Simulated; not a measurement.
Rb XV, 23 electrons, occupied as [Ne] 3s1.5 3p6 3d5 4f0.5 (fractional occupations, a model configuration). Method: non-relativistic Kohn-Sham, PBE, spin-polarised, spherical densities, point nucleus; open shells are filled with parallel spins first (spin-orbit coupling, left out, can overturn this in heavy ions); relativity is left out, which matters for an element this heavy; computed with a radial shooting solver on a logarithmic mesh with Libxc functionals.

Normalised radial functions P(r) = r R(r), r in bohr:

r,3s up,3p up,3d down
0.003256,0.1767,0.0062,0.0000
0.004207,0.2201,0.0102,0.0001
0.00539,0.2693,0.0164,0.0002
0.006908,0.3251,0.0263,0.0003
0.008852,0.3852,0.0416,0.0007
0.01143,0.4472,0.0662,0.0014
0.01465,0.4990,0.1023,0.0029
0.01878,0.5302,0.1557,0.0058
0.02406,0.5233,0.2317,0.0114
0.03083,0.4568,0.3353,0.0222
0.03983,0.3032,0.4725,0.0432
0.05104,0.0605,0.6270,0.0801
0.06541,-0.2611,0.7794,0.1439
0.08382,-0.6055,0.8841,0.2482
0.1083,-0.8698,0.8696,0.4141
0.1387,-0.8904,0.6591,0.6399
0.1778,-0.5626,0.2129,0.9196
0.2278,0.1035,-0.4232,1.2118
0.2943,0.9297,-1.1020,1.4458
0.3771,1.5123,-1.5300,1.5158
0.4833,1.6043,-1.5470,1.3696
0.6193,1.2241,-1.1814,1.0323
0.8,0.6520,-0.6526,0.6104
1.025,0.2403,-0.2570,0.2757
1.314,0.0556,-0.0656,0.0861
1.684,0.0072,-0.0097,0.0167
2.175,0.0004,-0.0006,0.0016
2.787,0.0000,0.0000,0.0001
3.571,0.0000,0.0000,0.0000

3s up: eigenvalue -665.56 eV, 2 radial nodes at r = 0.0537, 0.220 bohr, <r> = 0.488 bohr, 90 % of the charge inside 0.714 bohr. 3p up: eigenvalue -601.80 eV, 1 radial node at r = 0.194 bohr, <r> = 0.480 bohr, 90 % of the charge inside 0.717 bohr. 3d down (empty): eigenvalue -476.71 eV, 0 radial nodes, <r> = 0.450 bohr, 90 % of the charge inside 0.706 bohr.

Run time: the run behind this took 0.11 s of wall time on one thread (processor not recorded).
